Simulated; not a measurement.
M(CO)(OMe) with several metals: binding per atom (eV) at several levels, gas phase, relaxed structures. Core potentials for Ag, Au in the def2 sets, no spin–orbit coupling. Binding counts from free atoms in the multiplicity of their measured ground term, without zero-point energy. Names give formal oxidation states. The structures are stationary points that may keep the symmetry of their start. Correlated methods freeze inner cores and use unrestricted references for open shells.

```
               species    state            geometry  PBE-D4/def2-SVP  PBE-D4/def2-TZVP  r2SCAN-D4/def2-TZVP  PBE0-D4/def2-SVP  CCSD(T)/def2-TZVP
Cu(CO)(OMe) (C2H3CuO2)  singlet     PBE-D4/def2-SVP             4.40              4.30                 4.17              4.15               3.97
Au(CO)(OMe) (C2H3AuO2)  singlet  r2SCAN-D4/def2-SVP             4.29              4.26                 4.13              4.08               3.97
Ag(CO)(OMe) (C2H3AgO2)  singlet   B3LYP-D4/def2-SVP             4.17              4.13                 3.99              3.97               3.84
```

Question: Estimate the column for PBE0-D4/def2-TZVP.

Answer: Cu(CO)(OMe) (C2H3CuO2) 4.08; Au(CO)(OMe) (C2H3AuO2) 4.07; Ag(CO)(OMe) (C2H3AgO2) 3.93.

Timing: 39 timed runs behind this (inputs of 8 atoms) needed 0.8 s to 2 min of wall time each (median 7 s), on 4 threads of Arm Neoverse V1 or Arm Neoverse V2. For example: PBE-D4/def2-SVP single point (3 runs), 0.8 to 0.85 s each; CCSD(T)/def2-TZVP single point (2 runs), 1.8 to 2 min each. This isn't a like-for-like benchmark. The hosts were shared, and the program was a development build.
